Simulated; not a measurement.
Reactions of CH4ClF2NTi, SMILES `C[NH][Ti]([F])([F])[Cl]`.

Calculated with an electronic-structure code (gas phase, PBE0-D4/def2-TZVP geometries, no zero-point term in ΔE). CCSD(T)/CBS is the MP2 limit (def2-TZVPP, def2-QZVPP) plus CCSD(T) − MP2 in def2-TZVPP, frozen cores. This one scheme is used for every species. Elements past krypton have def2 core potentials. For Br, Te, Ti outer-core shells are correlated without core-valence functions, which leaves a few kJ/mol of doubt a bond. Scalar relativity is left out up to krypton. One conformer a species, not always the lowest.

(1) Order these by ΔE at CCSD(T)/CBS, lowest first. (Estimate.)
A. `C[NH][Ti]([F])([F])[Cl]` + HBr → `[F][Ti]([F])([Cl])[Br]` + CH₃NH₂
B. `C[NH][Ti]([F])([F])[Cl]` + H₂O → `[OH][Ti]([F])([F])[Cl]` + CH₃NH₂
C. `C[NH][Ti]([F])([F])[Cl]` + `C#CC[TeH]` → `C#[C][Ti]([F])([F])[Cl]` + `CNC[TeH]`
D. `C[NH][Ti]([F])([F])[Cl]` + H–F → `C[NH][Ti]([F])([F])[F]` + HCl
E. `C[NH][Ti]([F])([F])[Cl]` + CH₃NH₂ → `C[NH][Ti]([F])([F])[NH]C` + HCl
F. `C[NH][Ti]([F])([F])[Cl]` + `FC[SiH2]S` → `C[SiH](S)CF` + `[NH2][Ti]([F])([F])[Cl]`

Largest T1 diagnostic: 0.024, for `[NH2][Ti]([F])([F])[Cl]`.

Results:

(1) F (-74.3 kJ/mol), A (-47.8 kJ/mol), B (-25.5 kJ/mol), D (-3.6 kJ/mol), E (+79.3 kJ/mol), C (+117.3 kJ/mol).

Wall times of runs on species here: PBE0-D4/def2-TZVP vibrational analysis (16 runs), 0.8 s to 3.7 min each. They ran on 2 to 4 threads of various AMD EPYC, Arm Neoverse and Intel Xeon processors (where recorded), plus one NVIDIA H100 GPU for 2 of the runs. Some shared hosts and GPUs; development build.
